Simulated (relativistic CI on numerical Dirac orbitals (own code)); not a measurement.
**One change at a time: Mt⁶²⁺**

Base calculation: Dirac-Coulomb-Breit CI, orbitals from a KLI potential per configuration, model QED (radiative potential, 1s self-energy scaled to tabulated hydrogen-like ionisation energies), unscaled Slater integrals.

Configurations in the expansion (outside the closed core [Ar] 3d10): 4s2.4p6.4d10.4f, 4s2.4p6.4d9.4f2, 4s2.4p5.4d10.4f2, 4s2.4p6.4d10.5s, 4s2.4p4.4d10.4f3, 4s2.4p6.4d10.5p, 4s.4p6.4d10.4f2, 4s2.4p6.4d9.4f.5s, 4s2.4p6.4d8.4f2.5s, 4s2.4p6.4d10.5d, 4s2.4p6.4d9.5s2, 4s2.4p6.4d9.4f.5p, 4s2.4p6.4d10.5f, 4p6.4d10.4f3, 4s2.4p6.4d9.5s.5p, 4s2.4p6.4d10.5g. Levels of other configurations are missing.

The lowest level and the first level of each name with at least 55 % of one term (blank where a level has no safe partner in the second run):

| Level | Base (eV) | Shift (eV) |
| --- | --- | --- |
| 4s2.4p6.4d10.4f 2F°_5/2 | 0.000 | 0.000 |
| 4s2.4p6.4d10.4f 2F°_7/2 | 40.298 | +1.188 |
| 4s2.4p6.4d9.4f2 4F_3/2 | 370.304 | +1.234 |
| 4s2.4p6.4d9.4f2 4K_15/2 | 412.219 | +3.522 |
| 4s2.4p6.4d9.4f2 2L_17/2 | 419.775 | +4.155 |
| 4s2.4p6.4d9.4f2 2D_3/2 | 421.360 | +2.358 |
| 4s2.4p6.4d9.4f2 2K_15/2 | 434.180 | +3.663 |
| 4s2.4p6.4d9.4f2 2I_13/2 | 436.183 | +3.387 |
| 4s2.4p6.4d9.4f2 4K_17/2 | 452.254 | +4.863 |

At this charge energies of transitions that change n are usually good to better than 1 %, and those within a shell (Δn = 0) to a few per cent.

(1) One thing was changed in a second run, which moved the levels as shown. Which?
A. P86 correlation estimate
B. configuration mixing switched off
C. Breit term removed
D. QED terms removed

Results:

(1) C. Breit term removed. The Breit term mainly narrows fine-structure intervals, so removing it widens them.

LS names give the leading component of a level, which can be under half, so a name can repeat, a term be missing and a line seem to break the LS rules.

Cost: of two timed runs behind this, the shorter took 1.7 s of wall time and the longer 1.9 s, on one thread (processor not recorded).
